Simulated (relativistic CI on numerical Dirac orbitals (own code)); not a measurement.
# Electric-dipole transitions in Fr55+

Computed by Dirac-Coulomb-Breit CI, orbitals from a KLI potential per configuration, model QED (radiative potential, 1s self-energy scaled to tabulated hydrogen-like ionisation energies), unscaled Slater integrals (own radial code, finite nucleus).

CI space (outside the closed core [Ar] 3d10): 4s2 4p2, 4s 4p3, 4s2 4p 4d, 4p4, 4s2 4d2, 4s2 4p 4f, 4s 4p2 4d, 4s2 4f2, 4s 4p2 4f, 4p2 4d2, 4s2 4d 4f, 4p3 4d, 4s 4p 4d2, 4p2 4f2, 4p3 4f, 4s 4p 4d 4f. Levels of other configurations are missing.

```csv
λ vac (nm),Lower,Upper,A (s⁻¹),log gf,S velocity/length
2.7083,4s2 4p 4d 3F°_2 [6],4s2 4d2 3F_2 [72],3.62e+12,0.30,1.00
2.7489,4s 4p2 4d 3D_1 [12],4s 4p 4d2 5F°_1 [103],5.90e+12,0.30,0.94
2.7554,4s 4p2 4d 3D_2 [13],4s 4p 4d2 3D°_2 [104],6.01e+12,0.53,0.94
2.7598,4s2 4p2 3P_0 [1],4s2 4p 4d 3D°_1 [7],5.54e+12,0.28,1.01
2.7628,4s 4p3 3D°_1 [5],4s 4p2 4d 3F_2 [50],3.21e+12,0.26,1.01
2.7689,4s2 4p2 3P_1 [2],4s2 4p 4d 3P°_1 [24],3.64e+12,0.10,1.01
2.7829,4s2 4p2 3P_1 [2],4s2 4p 4d 3D°_2 [22],2.01e+12,0.07,1.01
2.7881,4s 4p3 3P°_2 [4],4s 4p2 4d 3D_2 [44],4.19e+12,0.39,1.01
2.7909,4s2 4p 4f 3G_4 [31],4s2 4d 4f 3H°_5 [196],3.25e+12,0.62,1.06
2.7968,4s 4p3 3D°_1 [5],4s 4p2 4d 3D_1 [48],4.72e+12,0.22,1.01
2.8011,4s 4p3 3P°_2 [4],4s 4p2 4d 3D_3 [42],3.35e+12,0.44,1.01
2.8029,4s 4p3 3D°_3 [15],4s 4p2 4d 3F_4 [109],2.70e+12,0.46,1.01
2.8044,4s2 4p2 1D_2 [3],4s2 4p 4d 3F°_3 [23],3.46e+12,0.46,1.01
2.8118,4s2 4p 4f 3G_3 [26],4s2 4d 4f 3H°_4 [187],3.83e+12,0.61,1.04
2.8177,4s2 4p2 1D_2 [3],4s2 4p 4d 3D°_2 [22],2.91e+12,0.24,1.01
2.8350,4s2 4p 4d 3F°_3 [11],4s2 4d2 1G_4 [75],2.86e+12,0.49,1.02
2.8671,4s2 4p 4d 3D°_1 [7],4s2 4d2 3F_2 [72],4.74e+12,0.47,1.02
3.2308,4s2 4p 4d 3F°_4 [27],4s 4p2 4d 3F_4 [159],2.69e+12,0.58,1.00
3.2596,4s2 4p 4d 3F°_3 [23],4s 4p2 4d 3F_3 [123],3.11e+12,0.54,1.01
3.2634,4s2 4p 4d 3F°_2 [6],4s 4p2 4d 3G_3 [46],2.57e+12,0.46,1.03
3.2729,4s2 4p2 1D_2 [3],4s 4p3 3S°_1 [19],2.18e+12,0.02,0.99
3.2927,4s2 4p2 1D_2 [3],4s 4p3 1D°_2 [18],2.43e+12,0.30,1.00
3.3093,4s2 4p 4d 3D°_1 [7],4s 4p2 4d 3F_2 [50],2.64e+12,0.34,1.02
3.3659,4s2 4p 4d 3P°_2 [10],4s 4p2 4d 3D_3 [63],1.97e+12,0.37,1.02
3.3760,4s2 4p2 3P_2 [8],4s 4p3 3P°_2 [51],2.26e+12,0.29,1.00
4.6080,4s2 4p2 3P_2 [8],4s2 4p 4d 3D°_3 [32],1.41e+12,0.50,1.01
4.7624,4s2 4p2 3P_1 [2],4s2 4p 4d 3P°_2 [10],6.13e+11,0.02,1.00
4.7954,4s 4p3 3P°_2 [4],4s 4p2 4d 3D_3 [20],5.01e+11,0.08,1.00
4.8441,4s2 4p2 1D_2 [3],4s2 4p 4d 3F°_3 [11],5.04e+11,0.09,1.01
4.8908,4s2 4p 4d 3D°_3 [32],4s2 4d2 3F_4 [93],1.33e+12,0.63,1.03
```

Terms are leading LS components. Brackets give the number of a level in order of energy, since labels repeat. The list gives strong lines, with weight on those to low levels, among the lowest 200 of 878 levels, so that lines to higher ones, which can be the strongest, are missing. Levels whose partners in the same complex of configurations lie outside the list can be far off, and so can their lines. Rates are taken at the computed energies, electric ones in the length gauge. A velocity-to-length ratio far from 1 marks an uncertain rate.

At this charge energies of transitions that change n are usually good to better than 1 %, and those within a shell (Δn = 0) to a few per cent.

(1) From the table, what is the radiative lifetime of 4s2 4d2 3F_2?

Results:

(1) The listed rates from this level add up to about 8.36e+12 s⁻¹, 99 % of its decay; with all channels τ = 1.19e-13 s.

LS names give the leading component of a level, which can be under half, so a name can repeat, a term be missing and a line seem to break the LS rules.

Cost: the run behind this needed 0.66 s on one thread (processor not recorded).
